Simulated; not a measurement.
Pb IV, 79 electrons, occupied as [Kr] 4d10 4f14 5s2 5p5 5d10 6s1 7s1 (not the ground configuration). Method: scalar-relativistic Kohn-Sham, RPBE, spin-polarised, spherical densities, point nucleus; open shells are filled with parallel spins first (spin-orbit coupling, left out, can overturn this in heavy ions); computed with a radial shooting solver on a logarithmic mesh with Libxc functionals.

Unscreened Slater integrals over Kohn-Sham orbitals (eV). They are taken over the spin-up orbitals.

F0(7s,7s): 5.8695
F0(7s,6s): 7.1412
G0(7s,6s): 0.42366
F0(7s,5d): 7.5436
G2(7s,5d): 0.43360
F0(7s,5p): 7.6772
G1(7s,5p): 0.24557
F0(6s,6s): 12.294
F0(6s,5d): 14.372
G2(6s,5d): 3.0605
F0(6s,5p): 14.982
G1(6s,5p): 1.2820
F0(5d,5d): 19.907
F2(5d,5d): 10.505
F4(5d,5d): 7.0533
F0(5d,5p): 22.063
F2(5d,5p): 11.262
G1(5d,5p): 13.774
G3(5d,5p): 8.6032
F0(5p,5p): 25.290
F2(5p,5p): 13.670

Derived for the open shells (J is the average intra-shell exchange parameter used in DFT+U). 5p: J = F2/5 = 2.734 eV.

Run time: the run behind this took 0.44 s of wall time on one thread (processor not recorded).
